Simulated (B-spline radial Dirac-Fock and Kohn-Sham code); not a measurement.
**Elastic scattering of 1.45 keV electrons by the free francium atom**

Model: relativistic (Dirac) partial waves in the static field of the Dirac-Fock atom with Furness-McCarthy exchange, without polarisation or absorption potentials. Program: a B-spline atomic structure program.

```tsv
θ (°)	dσ/dΩ (Å²/sr)	Sherman function
0	139	0.000
10	4.88	-0.001
20	0.660	0.010
30	0.226	0.016
40	0.101	-0.038
50	0.0522	-0.091
60	0.0399	0.013
70	0.0365	0.148
80	0.0231	0.221
90	0.00651	0.077
100	0.00928	-0.404
110	0.0335	-0.122
120	0.0490	-0.023
130	0.0311	0.039
140	0.00321	-0.033
150	0.0243	-0.177
160	0.122	-0.060
170	0.245	-0.023
180	0.302	0.000
```

The total elastic cross section is 3.32 Å², the first transport cross section 0.541 Å² and the second, weighted with (3/2) sin²θ, 0.510 Å². The mean deflection is ⟨1 − cos θ⟩ = 0.163, and 7.0 % of the collisions scatter beyond 90°.

On this grid of angles the cross section has minima near 90°, 140°, from interference among the few low partial waves with large phase shifts.

Values without a named source are computed, but for edge energies of neutral atoms, which are taken from tables.
